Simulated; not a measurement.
Values are calculated unless marked as measured or tabulated.
Species: Bk V. Configuration: [Rn] 5f7 (the NIST ground configuration). Code: a radial shooting solver on a logarithmic mesh with Libxc functionals. Model: scalar-relativistic Kohn-Sham, BLYP, spin-polarised, spherical densities, finite nucleus; open shells are filled with parallel spins first (spin-orbit coupling, left out, can overturn this in heavy ions); Fermi nuclear charge, rms radius 5.82 fm (estimated from 0.836 A^(1/3) + 0.57 fm).

Normalised radial functions P(r) = r R(r), r in bohr:

r,6s up,6p down,5f up
0.0006915,0.0665,0.0016,0.0000
0.0009297,0.0797,0.0025,0.0000
0.00124,0.0940,0.0040,0.0000
0.001667,0.1097,0.0063,0.0000
0.002224,0.1249,0.0098,0.0000
0.00299,0.1383,0.0155,0.0000
0.003987,0.1464,0.0240,0.0000
0.005361,0.1447,0.0370,0.0000
0.00715,0.1277,0.0554,0.0001
0.009537,0.0893,0.0804,0.0002
0.01282,0.0233,0.1130,0.0005
0.0171,-0.0634,0.1474,0.0013
0.02299,-0.1571,0.1750,0.0036
0.03067,-0.2146,0.1749,0.0092
0.04123,-0.1854,0.1214,0.0233
0.05499,-0.0389,0.0038,0.0537
0.07393,0.1831,-0.1538,0.1163
0.09861,0.3052,-0.2454,0.2209
0.1315,0.1555,-0.1559,0.3648
0.1768,-0.2278,0.1241,0.5029
0.2358,-0.4195,0.3379,0.5226
0.3171,-0.0651,0.1806,0.3092
0.4229,0.4974,-0.2718,-0.1331
0.5686,0.4962,-0.4995,-0.6593
0.7583,-0.2375,-0.1171,-0.9875
1.02,-0.9645,0.5722,-0.9949
1.36,-1.0136,0.9374,-0.7592
1.814,-0.5959,0.8058,-0.4530
2.438,-0.1989,0.4236,-0.2014
3.252,-0.0373,0.1383,-0.0652
4.373,-0.0030,0.0229,-0.0124

6s up: eigenvalue -98.623 eV, 5 radial nodes at r = 0.0139, 0.0581, 0.150, 0.327, 0.701 bohr, <r> = 1.29 bohr, 90 % of the charge inside 1.82 bohr. 6p down: eigenvalue -62.547 eV, 4 radial nodes at r = 0.0554, 0.157, 0.358, 0.798 bohr, <r> = 1.60 bohr, 90 % of the charge inside 2.28 bohr. 5f up: eigenvalue -49.001 eV, 1 radial node at r = 0.392 bohr, <r> = 1.10 bohr, 90 % of the charge inside 1.72 bohr.

The run behind this took 0.36 s on one thread (processor not recorded).
